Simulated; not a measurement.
Reactions of `[NH2][GeH2][CH]=S`.

Program: an electronic-structure code. Geometries: PBE0-D4/def2-TZVP. ΔE: electronic, gas phase. CBS: MP2 limit from def2 TZ/QZ plus the TZ coupled-cluster correction, frozen cores. This one scheme is used for every species. Functionals use def2-TZVPP. For Ge outer-core shells are correlated without core-valence functions, which leaves a few kJ/mol of doubt a bond. Scalar relativity is left out up to krypton. Each species was taken in one conformer, which may not be the lowest.

```tsv
reaction	ωB97M-V (kJ/mol)	PBE0-D4 (kJ/mol)	PBE-D4 (kJ/mol)	MP2/CBS(def2) (kJ/mol)	CCSD(T)/CBS(def2) (kJ/mol)
`[NH2][GeH2][CH]=S` + `N[SiH](O)Cl` → `[NH2][GeH2][O][SiH](N)Cl` + `C=S`	-74	-67	-62	-68	-70
`[NH2][GeH2][CH]=S` + `CSCF` → `[NH2][GeH2][S]CF` + `CC=S`	-96	-100	-98	-93	-91
`[NH2][GeH2][CH]=S` + `CC#CO` → `CC#COC=S` + `[NH2][GeH3]`	18	13	6	27	27
`[NH2][GeH2][CH]=S` + `C=O` → `[NH2][GeH2][CH]=O` + `C=S`	11	11	9	21	15
`[NH2][GeH2][CH]=S` + `CC#CC#CC` → `CC#[C][GeH2][NH2]` + `CC#CC=S`	-28	-22	-17	-22	-25
`[NH2][GeH2][CH]=S` + `O[SiH2]S` → `[NH2][GeH2][SiH2]O` + `S=CS`	52	36	23	59	58
`[NH2][GeH2][CH]=S` + `C[SiH2]N` → `C[SiH2]NC=S` + `[NH2][GeH3]`	-51	-61	-64	-42	-40
`[NH2][GeH2][CH]=S` + `N[SiH2]N` → `N[SiH2][NH][GeH2][NH2]` + `C=S`	-34	-30	-26	-32	-34
`[NH2][GeH2][CH]=S` + `C[SiH2]NCO` → `[NH2][GeH2][CH2]O` + `C[SiH2]NC=S`	-76	-85	-90	-74	-68
```

Largest T1 diagnostic: 0.018, for `S=CS`.

Wall times of runs on species here: CCSD(T)/def2-TZVPP single point (24 runs), 1 s to 4.8 min each. They ran on 2 to 4 threads of various AMD EPYC, Arm Neoverse and Intel Xeon processors (where recorded), plus one NVIDIA H100 GPU for 4 of the runs. Some shared hosts and GPUs; development build.
